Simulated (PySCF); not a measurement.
Species: C7H14P (charge +1).
Atom-mapped SMILES: `[CH2:1]=[CH:2][CH2:3][P@H+:4]([CH3:5])[C:6](=[CH2:7])[CH3:8]` (hydrogens: H9, H10 on C1; H11 on C2; H12, H13 on C3; H14 on P4; H15, H16, H17 on C5; H18, H19 on C7; H20, H21, H22 on C8)

The same species was optimised twice, with GFN2-xTB and with PBE0-D3(BJ)/def2-SVP (PySCF), and the same property calculations (PySCF, gas phase) were run on both structures.

| coordinate | GFN2-xTB | PBE0-D3(BJ)/def2-SVP | change |
| --- | --- | --- | --- |
| C1=C2 (Å) | 1.320 | 1.334 | +0.014 |
| C6=C7 (Å) | 1.328 | 1.340 | +0.012 |
| P4–C6 (Å) | 1.809 | 1.797 | -0.012 |
| P4–C5 (Å) | 1.806 | 1.798 | -0.008 |
| C6–C8 (Å) | 1.494 | 1.500 | +0.006 |
| C2–C3 (Å) | 1.504 | 1.500 | -0.004 |
| C3–P4 (Å) | 1.821 | 1.821 | 0.000 |
| C2–C3–P4 (°) | 109.1 | 111.3 | +2.2 |
| P4–C6–C8 (°) | 115.2 | 116.8 | +1.6 |
| P4–C6–C7 (°) | 119.0 | 117.7 | -1.3 |
| C3–P4–C6 (°) | 113.5 | 112.2 | -1.3 |
| C3–P4–C5 (°) | 109.2 | 109.7 | +0.5 |
| C7–C6–C8 (°) | 125.8 | 125.5 | -0.3 |
| C1–C2–C3 (°) | 123.7 | 123.9 | +0.2 |
| C5–P4–C6 (°) | 112.0 | 112.2 | +0.2 |
| C1–C2–C3–P4 (°) | 114 | 106 | -8 |
| C2–C3–P4–C5 (°) | -62 | -61 | +1 |
| C3–P4–C6–C7 (°) | -128 | -117 | +11 |

Rotational constants: A = 3180, B = 900.4, C = 866.5 MHz (GFN2-xTB) against A = 3113, B = 900.0, C = 876.4 MHz (PBE0-D3(BJ)/def2-SVP). Point groups within 0.08 Å: C1 and C1.

On the GFN2-xTB structure: HOMO (eV) -11.73 [PBE0/pcSseg-1]; LUMO (eV) -5.03 [PBE0/pcSseg-1]; GIAO shielding of C1 (ppm) 45.5 [PBE0/pcSseg-1]; GIAO shielding of C2 (ppm) 59.8 [PBE0/pcSseg-1]; GIAO shielding of C3 (ppm) 155.4 [PBE0/pcSseg-1]; GIAO shielding of P4 (ppm) 322.7 [PBE0/pcSseg-1]; GIAO shielding of C5 (ppm) 182.4 [PBE0/pcSseg-1]; GIAO shielding of C6 (ppm) 54.0 [PBE0/pcSseg-1]; GIAO shielding of C7 (ppm) 37.7 [PBE0/pcSseg-1]; GIAO shielding of C8 (ppm) 166.8 [PBE0/pcSseg-1].

Q: What do these properties become on the PBE0-D3(BJ)/def2-SVP structure?

A: 
```tsv
property	level	on GFN2-xTB	on PBE0-D3(BJ)/def2-SVP	change
HOMO (eV)	PBE0/pcSseg-1	-11.73	-11.63	+0.10
LUMO (eV)	PBE0/pcSseg-1	-5.03	-5.11	-0.08
energy, GFN2-xTB geometry as zero (kcal/mol)	PBE0/pcSseg-1	0.0	-1.1	-1.1
GIAO shielding of C1 (ppm)	PBE0/pcSseg-1	45.5	41.4	-4.1
GIAO shielding of C2 (ppm)	PBE0/pcSseg-1	59.8	57.5	-2.3
GIAO shielding of C3 (ppm)	PBE0/pcSseg-1	155.4	154.6	-0.8
GIAO shielding of P4 (ppm)	PBE0/pcSseg-1	322.7	316.4	-6.3
GIAO shielding of C5 (ppm)	PBE0/pcSseg-1	182.4	182.4	0.0
GIAO shielding of C6 (ppm)	PBE0/pcSseg-1	54.0	53.0	-1.0
GIAO shielding of C7 (ppm)	PBE0/pcSseg-1	37.7	32.6	-5.1
GIAO shielding of C8 (ppm)	PBE0/pcSseg-1	166.8	165.5	-1.3
```

The heavy atoms differ by 0.093 Å rms after alignment. Among bonds between heavy atoms C1=C2 changes most (+0.014 Å). Changes are differences of the printed values. Neither structure is proved a minimum here. Geometry: PBE0-D3(BJ)/def2-SVP, one conformer, isolated ion.

Shape of the structure used: `[CH2:1]=[CH:2][CH2:3][P@H+:4]([CH3:5])[C:6](=[CH2:7])[CH3:8]`: C1–C2–C3–P4 106°, C2–C3–P4–C5 -61°, C3–P4–C6–C7 -117°.

Wall-clock times with 22 atoms in the input: PBE0/pcSseg-1 NMR shielding (2 runs), 26 to 39 s each; PBE0-D3(BJ)/def2-SVP geometry optimisation, 76 s. They ran on one thread of AMD EPYC 9R45 or Intel Xeon Platinum 8488C. This isn't a like-for-like benchmark. The hosts were shared, so the times are rough.
